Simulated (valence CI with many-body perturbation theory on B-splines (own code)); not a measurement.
**Which ion has this spectrum?**

A relativistic CI+MBPT calculation for an atom or ion with 49 electrons gives these levels (cm⁻¹):

```
   J  Parity       E     g
 9/2     odd       0  0.82
 3/2     odd   85192  0.82
 5/2     odd  141587  0.82
11/2     odd  377867  0.98
 9/2     odd  419489  0.98
13/2     odd  452441  0.98
 5/2     odd  454393  1.00
 7/2     odd  457666  0.98
 3/2     odd  457856  1.22
15/2     odd  489602  1.00
 7/2     odd  499619  1.06
 5/2     odd  520264  1.07
 1/2     odd  520909  0.21
 3/2     odd  521644  1.03
```

The energies are calculated, and their last digits are not significant.

Which is it?
A. Rg62+
B. Fl65+
C. Mc66+
D. Nh64+

B. Fl65+, ground level (4f5/2^3) J=9/2.

Run time: the calculation behind this took 36 s on one thread of Intel Xeon at 2.3 GHz. The host was shared with other jobs, which can slow a run.
